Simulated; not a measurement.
H2GeO2, SMILES `[OH][Ge][OH]` (charge 0, multiplicity 3).

Cartesian coordinates (Å):
```xyz
5

O     -1.4878     0.0752     0.4568
Ge    -0.0002     0.6887    -0.3908
O      1.4879    -0.3528    -0.2994
H     -2.0672    -0.3713    -0.1743
H      2.0673    -0.0399     0.4075
```
Charge 0, spin multiplicity 3. This triplet is an excited state; the ground state of Ge(OH)2 is a singlet.

### Question
Give the CASSCF energy and the corrected energy for frozen-core SC-NEVPT2@CASSCF(2e,2o)/cc-pVTZ // B3LYP-D3(BJ)/def2-TZVP.

### Answer

* **CASSCF energy**: -2226.3195 Ha
* **corrected energy**: -2226.9601 Ha
